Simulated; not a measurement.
Numerical settings for the fermium ion Fm+, [Rn] 5f12 7s1. Method: non-relativistic Kohn-Sham, PBEsol, spin-polarised, spherical densities, point nucleus; open shells are filled with parallel spins first (spin-orbit coupling, left out, can overturn this in heavy ions); relativity is left out, which matters for an element this heavy; computed with a radial shooting solver on a logarithmic mesh with Libxc functionals. The defaults (mesh step 0.008 in ln r, mesh end at 40 bohr or more with all orbitals vanishing there, Anderson mixing 0.5 over 9 steps, residual threshold near 1e-9 with the energy settled to 1e-9 hartree or 1e-11 of itself, here a cap of 84 iterations) give E = -31281.760 hartree and 7s at -8.216 eV in 14 iterations. Run on one thread of a shared host, so times are rough (Arm Neoverse N1): 0.38 s of CPU time, 0.38 s wall, 14 iterations on 2686 mesh points. Changes against that run (0 stands for a change within the tolerance of the run):

| setting | iterations | converged | E (mhartree) | e(7s) (meV) | CPU (s) |
|---|---|---|---|---|---|
| mesh step in ln r 0.02 | 14 | yes | +0.00364 | 0 | 0.17 |
| mesh step in ln r 0.08 | 2 | no | diverged | - | 0.02 |
| mesh step in ln r 0.03 | 14 | yes | +0.0402 | 0 | 0.13 |
| mesh end (bohr) 3 | 14 | level above zero | +2.58e+03 | +5.07e+04 | 0.28 |
| mesh end (bohr) 2 | 13 | level above zero | +2.08e+04 | +2.32e+05 | 0.26 |
| residual threshold 1e-05 | 12 | yes | 0 | -0.0196 | 0.34 |
| residual threshold 0.001 | 10 | yes | 0 | +0.766 | 0.3 |
| mixing 0.05 | 24 | yes | 0 | 0 | 0.56 |
| linear mixing, mixing 1 | 84 | no | +2e+06 | +6.72e+03 | 6.4 |
| linear mixing, mixing 0.5 | 30 | yes | 0 | 0 | 0.59 |
| mixing history 20 | 22 | yes | 0 | 0 | 0.5 |
| iteration cap 8 | 8 | no | 0 | +0.368 | 0.22 |

Settled on a wrong energy, with an occupied level pushed above zero by the early mesh end: mesh end (bohr) 3 (+2.58 hartree); mesh end (bohr) 2 (+20.8 hartree). Apart from these: no run marked as converged misses the energy by more than 1 mhartree. A mesh that ends early acts as a hard wall.
